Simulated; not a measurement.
`[CH3][SnH2][NH][SiH3]` → `[CH2]` (triplet) + `[SiH3][NH][SnH3]` at 700 K and 1 bar (formal loss of a carbene).

Computed with an electronic-structure code on PBE0-D4/def2-TZVP structures; ΔE is electronic, products minus reactants. CBS: MP2 limit from def2 TZ/QZ plus the TZ coupled-cluster correction, frozen cores. This one scheme is used for every species. Triplets are unrestricted, without spin–orbit coupling. Elements past krypton have def2 core potentials. For Sn outer-core shells are correlated without core-valence functions, which leaves a few kJ/mol of doubt a bond. Each species was taken in one conformer, which may not be the lowest.

| species | CCSD(T)/CBS energy (Eh) | H − E (kJ/mol) | S (J/(mol·K)) |
| --- | --- | --- | --- |
| `[CH3][SnH2][NH][SiH3]` | -601.29183 | 333.5 | 545.4 |
| `[CH2]` (triplet) | -39.09499 | 70.4 | 226.8 |
| `[SiH3][NH][SnH3]` | -562.01692 | 236.8 | 478.4 |

H − E and S are ideal-gas, rigid-rotor, harmonic terms from PBE0-D4/def2-TZVP, for one conformer and one mirror image of each species, with the whole ground term of open shells counted as degenerate. 1 Eh = 2625.50 kJ/mol, R = 8.31446 J/(mol·K).

By hand: ΔE, ΔH, ΔS and ΔG.

ΔE = (-39.09499) + (-562.01692) − (-601.29183) = 0.17992 Eh = 472.4 kJ/mol. Δ(H − E) = 70.4 + 236.8 − 333.5 = -26.3, so ΔH = 446.1 kJ/mol. ΔS = 226.8 + 478.4 − 545.4 = 159.8 J/(mol·K). ΔG = 446.1 − 700 × (159.8)/1000 = 334.2 kJ/mol.

By hand: the equilibrium constant, and the temperature at which ΔG would vanish if ΔH and ΔS stayed fixed.

log₁₀ K = −ΔG/(RT ln 10) = -24.9. ΔG = 0 at ΔH/ΔS = 2792 K, far beyond where these terms or the molecules hold.

The number of gas molecules changes by +1, which sets the sign of ΔS. A doubt of 5 kJ/mol in ΔE shifts log₁₀ K by 0.4 here. Other conformers and mirror images would add mixing entropy, several J/(mol·K) or more a flexible species. Modes under 60 cm⁻¹, often nearly free rotors, make the harmonic entropy too high. A triplet takes part, so the spin changes. These are equilibria of isolated gas molecules and say nothing of rates. Largest T1 diagnostic: 0.012 (customary marks: 0.02 for closed shells, 0.045 for open ones).

Wall-clock times of runs on species here (3 to 13 atoms): PBE0-D4/def2-TZVP relaxation (3 runs), 2.4 s to 1.9 min each; PBE0-D4/def2-TZVP vibrational analysis (3 runs), 1.9 s to 3.5 min each. They ran on 2 to 4 threads of AMD EPYC 7R13 or Arm Neoverse V1. The hosts were shared, and the program was a development build.
